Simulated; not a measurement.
All-electron atom: the erbium ion Er+ in [Xe] 4f12 6s1. Calculated with a radial shooting solver on a logarithmic mesh with Libxc functionals: scalar-relativistic Kohn-Sham, r2SCAN, spin-polarised, spherical densities, finite nucleus; open shells are filled with parallel spins first (spin-orbit coupling, left out, can overturn this in heavy ions); meta-GGA in the generalised Kohn-Sham scheme; Fermi nuclear charge, rms radius 5.2516 fm.

X-ray form factor f0, the Fourier transform of the density (f0(0) = 67):

sin(theta)/lambda (1/angstrom),f0 (electrons)
0.05,66.078
0.1,63.709
0.15,60.593
0.2,57.171
0.25,53.663
0.3,50.225
0.4,43.972
0.5,38.744
0.6,34.382
0.8,27.503
1,22.565
1.25,18.561
1.5,16.068
2,12.575

Cost: the run behind this needed 0.33 s on one thread (processor not recorded).
